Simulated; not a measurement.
Reaction (redistribution): `C=[N][AlH][SiH3]` + `[SiH3]/C=C/Cl` → `[AlH2][SiH3]` + `C=N/C([SiH3])=C\Cl`

Gas-phase electronic energies from the program, PBE0-D4/def2-TZVP geometries. CCSD(T)/CBS is the MP2 limit (def2-TZVPP, def2-QZVPP) plus CCSD(T) − MP2 in def2-TZVPP, frozen cores. This one scheme is used for every species. Double bonds are as drawn, so ΔE can hold a change between cis and trans. DFT in def2-TZVPP. B3LYP here is the variant with VWN-RPA as its local correlation; programs differ in this. One conformer a species, not always the lowest.

`C=[N][AlH][SiH3]`:

```xyz
10

C     0.184   -2.505    0.287
N     0.532   -1.346    0.006
Al    0.977    0.303   -0.370
Si   -0.758    1.991   -0.023
H     0.313   -2.933    1.293
H    -0.274   -3.180   -0.453
H     2.452    0.540   -0.896
H    -0.321    3.030    0.955
H    -1.084    2.707   -1.291
H    -2.022    1.392    0.492
```

`[SiH3]/C=C/Cl`:

Z-matrix (Å, degrees):
```
Si
C 1 1.858
H 1 1.486 2 108.6
H 1 1.487 2 110.5 3 120.2
H 1 1.487 2 110.5 3 -120.2
C 2 1.325 1 121.1 3 -0.0
H 2 1.087 1 120.4 3 180.0
Cl 6 1.723 2 124.0 1 180.0
H 6 1.084 2 123.9 1 -0.0
```

`[AlH2][SiH3]`:

Cartesian coordinates in Å:
```
Al 0.956 0.883 0.536
Si -0.722 -0.640 -0.412
H 1.004 2.420 0.136
H 2.023 0.326 1.574
H -0.060 -1.769 -1.129
H -1.555 -1.244 0.669
H -1.647 0.023 -1.374
```

`C=N/C([SiH3])=C\Cl`:

```xyz
12

C     1.072    1.445    1.125
N     0.415    0.371    1.185
C     0.074   -0.327    0.032
Si   -1.747   -0.346   -0.414
C     0.922   -1.070   -0.684
Cl    2.604   -1.213   -0.349
H     1.400    1.896    0.183
H     1.327    1.955    2.052
H    -1.914   -1.177   -1.634
H    -2.201    1.044   -0.682
H    -2.548   -0.903    0.705
H     0.596   -1.674   -1.519
```

```
             level  ΔE (kcal/mol)
           PBE0-D4           28.9
          B3LYP-D4           30.4
           ωB97X-V           29.5
            B2PLYP           31.8
    MP2/def2-TZVPP           30.2
SCS-MP2/def2-TZVPP           30.5
SCS-MP2/def2-QZVPP           30.7
      HF/CBS(def2)           33.0
```

Q: What does CCSD(T)/CBS give? (Estimate.)

A: Computed: +30.5 kcal/mol. The listed levels differ from it by -1.6, -0.1, -1.0, 1.3, -0.3, 0.0, 0.2, 2.5 kcal/mol.

Largest T1 diagnostic among the species: 0.015.

The D4 term adds −2.1 kcal/mol with B3LYP and −1.1 kcal/mol with PBE0; it sums over pairs of atoms, weighted by their polarisabilities, and B3LYP, whose exchange is more repulsive, gets the larger term. In def2-TZVPP, CCSD(T) changes the Hartree–Fock value by −2.6 kcal/mol (the triples alone add −0.7 kcal/mol) and MP2 changes it by −2.7 kcal/mol.

CCSD(T)/CBS has its own doubt, a few kJ/mol and more with outer-core shells, so smaller differences from it don't rank the levels.

Wall times of runs on species here (7 to 12 atoms): PBE0-D4/def2-TZVPP single point (4 runs), 1.7 to 4.6 s each on 2 to 4 threads; CCSD(T)/def2-QZVPP single point, 3.9 s on one NVIDIA H100 GPU, with 2 threads; wB97X-V/def2-TZVPP single point (4 runs), 4.7 to 11 s each on 2 to 4 threads; MP2/def2-QZVPP single point (3 runs), 20 to 44 s each on 2 to 4 threads; CCSD(T)/def2-TZVPP single point (4 runs), 9 s to 3.6 min each on 2 to 4 threads; PBE0-D4/def2-TZVP vibrational analysis (3 runs), 44 s to 2.5 min each on 2 threads. They ran on various Arm Neoverse and Intel Xeon processors (where recorded). Some hosts and some GPUs were shared, so the times are rough. The program was a development build.
